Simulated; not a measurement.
A nudged elastic band was laid between two geometries of C2H10N2Si (15 atoms, charge 0, multiplicity 1).

All numbers below come from an electronic-structure code, RKS PBE-D4/def2-SVP.

```
movable images  : 5
climbing image  : yes
spring          : 5.0 eV/Å²
optimiser       : quadratic models (default)
start path      : IDPP
force threshold : 0.03 eV/Å
iteration limit : 60
end points      : relaxed
```

First end point:

```xyz
15
Properties=species:S:1:pos:R:3
N -1.223 0.178 1.573
C 0.151 -0.228 1.315
C 0.542 -0.406 -0.174
N -0.360 -1.396 -0.776
Si 0.418 1.231 -1.157
H -1.354 1.166 1.320
H -1.829 -0.353 0.931
H 0.326 -1.210 1.819
H 0.849 0.484 1.804
H 1.629 -0.694 -0.201
H -0.215 -2.317 -0.336
H -0.159 -1.526 -1.774
H 1.384 2.237 -0.586
H 0.786 0.967 -2.596
H -0.968 1.816 -1.134
```

Last end point:

```xyz
15
Properties=species:S:1:pos:R:3
N -0.972 0.516 1.376
C 0.233 -0.289 1.223
C 0.504 -0.463 -0.276
N -0.538 -1.331 -0.850
Si 0.428 1.270 -1.110
H -1.737 0.031 0.884
H -1.248 0.610 2.360
H 0.191 -1.305 1.704
H 1.092 0.240 1.690
H 1.547 -0.852 -0.408
H -0.380 -2.305 -0.556
H -0.488 -1.341 -1.876
H 1.187 2.275 -0.289
H 1.127 1.150 -2.447
H -0.967 1.742 -1.396
```

(1) What changes between the two ends?

(2) Give the energies along the band, and the barrier.

(3) What is the geometry of the highest image?

(4) What are the harmonic wavenumbers there?

The band took 9 iterations and of the order of 2.8 core-minutes.

Answers

(1) No bond is made or broken. The dihedral H7–N1–C2–C3 goes from 41 to 176°.

(2) The run converged. The highest image is number 3 of 0 to 6, 16.9 kJ/mol above the first end and 20.6 kJ/mol above the last; the last end lies 3.8 kJ/mol below the first. A vibrational analysis at the climbing image gives one clearly imaginary mode, 342i cm⁻¹: a first-order saddle point.

```tsv
image	path coordinate (Å)	energy (kJ/mol)	dihedral H7–N1–C2–C3 (°)
0	0.00	0.0	41
1	0.57	2.3	54
2	1.15	10.5	78
3	1.72	16.9	107
4	2.39	6.9	140
5	3.07	-1.9	166
6	3.74	-3.8	176
```

(3) 
```xyz
15
Properties=species:S:1:pos:R:3
N -1.228 0.188 1.542
C 0.144 -0.255 1.280
C 0.518 -0.362 -0.214
N -0.452 -1.209 -0.917
Si 0.561 1.355 -1.070
H -1.667 0.446 0.647
H -1.789 -0.608 1.865
H 0.318 -1.249 1.756
H 0.882 0.428 1.766
H 1.579 -0.732 -0.250
H -0.450 -2.159 -0.516
H -0.192 -1.319 -1.905
H 1.639 2.206 -0.454
H 0.875 1.152 -2.531
H -0.759 2.069 -0.971
```

(4) 342i, 111, 157, 201, 240, 282, 306, 498, 570, 621, 699, 807, 838, 882, 891, 908, 917, 931, 1062, 1091, 1109, 1179, 1240, 1286, 1310, 1349, 1437, 1578, 1602, 2148, 2164, 2173, 2834, 2911, 2940, 3377, 3413, 3475, 3492 cm⁻¹.

Run time: 88 s on 2 threads of Intel(R) Xeon(R) Platinum 8488C (Sapphire Rapids) (shared host), peak memory 0.19 GiB.
